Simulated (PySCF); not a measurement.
H$_{2}$O$_{4}$P, charge -1, singlet, at a GFN2-xTB geometry (a state made from the parent by changing its charge); PBE0/6-31G, IEF-PCM(water) in PySCF.

This input is right and runs as meant.

Here is a job for PySCF.
```python
from pyscf import gto, scf, dft, solvent

mol = gto.M(
    atom='''
O    -0.74627123   -0.85700620   -1.09193195
P    -0.17183697   -0.04472792    0.01030362
O    -0.94107958    0.41780104    1.19310824
O     0.56483142    1.30367426   -0.64755758
O     1.19556244   -0.84545653    0.54200151
H     0.58890688    1.86727223    0.12063863
H     1.40430333   -1.34845410   -0.24015474
''',
    basis='6-31g',
    charge=-1,
    verbose=3,
)

mf = dft.RKS(mol)
mf.xc = 'pbe0'
mf = mf.PCM()
mf.with_solvent.method = 'IEF-PCM'
mf.with_solvent.eps = 78.3553
mf.kernel()
```

It converges to -642.97383 Eh.

Edit:
```diff
 mf = mf.PCM()
-mf.with_solvent.method = 'IEF-PCM'
+mf.with_solvent.method = 'IEFPCM-SMD'
 mf.with_solvent.eps = 78.3553
```

Question: Predict the outcome of the edited job.

Answer: The model's name is misspelt. The run stops with an error: `RuntimeError: Unknown implicit solvent model: IEFPCM-SMD`.

Edit:
```diff
 mf.xc = 'pbe0'
-mf = mf.PCM()
-mf.with_solvent.method = 'IEF-PCM'
-mf.with_solvent.eps = 78.3553
+mf.PCM()
 mf.kernel()
```

Question: What does the program do after this edit?

Answer: mf.PCM() returns a new object, which wasn't kept. The run ends without an error, but with the wrong result: -642.86275 Eh against -642.97383 Eh for the correct input (69.7 kcal/mol).
